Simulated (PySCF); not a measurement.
Changes within a family of molecules, several properties at once.

PySCF, CAM-B3LYP/def2-SVPD, density fitting, gas phase; each molecule at its own PBE0-D3(BJ)/def2-SVP geometry, one conformer. Singlet excitations by full TDDFT with frozen cores and triplets by Tamm–Dancoff TDDFT. 

Reference: `[H][As]([H])C`, with HOMO energy -8.52 eV, LUMO energy 0.95 eV, lowest singlet excitation 6.28 eV, lowest triplet excitation 5.41 eV, mean polarisability 46.9 au and dipole moment 0.89 D.

Changes against it:

```
            molecule  Δ HOMO energy (eV)  Δ LUMO energy (eV)  Δ lowest singlet excitation (eV)  Δ lowest triplet excitation (eV)  Δ mean polarisability (au)  Δ dipole moment (D)
  [H][As]([H])[SiH3]               -0.25               -0.19                             +0.15                             +0.10                       +17.5                -0.50
      [H][As]([H])SC               +0.46               -0.70                             -1.58                             -1.18                       +21.6                +0.26
[H][As]([H])C(F)(F)F               -1.21               -0.51                             +0.40                             -0.01                        +0.4                +1.12
```

Rows whose labels were lost:

```json
{"row": "P", "Δ HOMO energy (eV)": "+0.09", "Δ LUMO energy (eV)": "+0.03", "Δ lowest singlet excitation (eV)": "-0.02", "Δ lowest triplet excitation (eV)": "-0.07", "Δ mean polarisability (au)": "+12.3", "Δ dipole moment (D)": "+0.15"}
{"row": "Q", "Δ HOMO energy (eV)": "-0.01", "Δ LUMO energy (eV)": "-0.53", "Δ lowest singlet excitation (eV)": "-1.02", "Δ lowest triplet excitation (eV)": "-1.03", "Δ mean polarisability (au)": "+3.5", "Δ dipole moment (D)": "+0.11"}
```

Question: Which row belongs to which of `[H][As]([H])OC` and `[H][As]([H])CC`?

Answer: P = `[H][As]([H])CC` and Q = `[H][As]([H])OC`. P and Q are told apart most clearly by the lowest singlet excitation (-0.02 against -1.02 eV).

Question: Which row has the smallest HOMO–LUMO gap and which the largest, and does the HOMO or the LUMO shift more there?

Answer: Smallest, counted from the reference: `[H][As]([H])SC`, -1.16 eV (HOMO +0.46, LUMO -0.70), the larger shift being that of the LUMO. Largest: `[H][As]([H])C(F)(F)F`, +0.70 eV (HOMO -1.21, LUMO -0.51), the larger shift being that of the HOMO.

Time and hardware: 6 timed runs behind this (TDDFT CAM-B3LYP/def2-SVPD; inputs of 7 to 10 atoms) took 3.9 to 16 s of wall time each (median 9.8 s), on one thread (processor not recorded).
